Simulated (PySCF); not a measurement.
The PySCF input:
```python
from pyscf import gto, scf, dft

mol = gto.Mole()
mol.atom = '''
    Sb   -0.00608926    0.55081153    0.68355677
    Br    0.05888987   -1.56807122   -0.69551451
    C     1.47776842    1.51934793   -0.57041632
    H     2.46051268    1.10694516   -0.36995514
    H     1.48726688    2.57959882   -0.34512616
    H     1.23290092    1.37330307   -1.61751487
    C    -1.66253373    1.35512463   -0.46605926
    H    -2.58152019    0.84327013   -0.20240065
    H    -1.47364990    1.23176296   -1.52757204
    H    -1.76751168    2.40938893   -0.23696488
'''
mol.basis = 'def2-svpd'
mol.ecp = {'Sb': 'def2-svpd'}
mol.verbose = 4
mol.max_memory = 1800
mol.build()

mf = dft.RKS(mol)
mf.xc = 'camb3lyp'
mf = mf.density_fit(auxbasis='def2-universal-jkfit')
mf.kernel()
```

What is the computed HOMO-LUMO gap (DF-CAMB3LYP/def2-SVPD (PySCF))?

7.72 eV

Predict the HOMO energy from DF-CAMB3LYP/def2-SVPD.

-8.31 eV

Predict the Mulliken (on the basis functions themselves) charges in atom order from DF-CAMB3LYP/def2-SVPD.

Sb1 0.75, Br2 -0.45, C3 0.28, H4 -0.19, H5 -0.14, H6 -0.11, C7 0.28, H8 -0.19, H9 -0.11, H10 -0.14
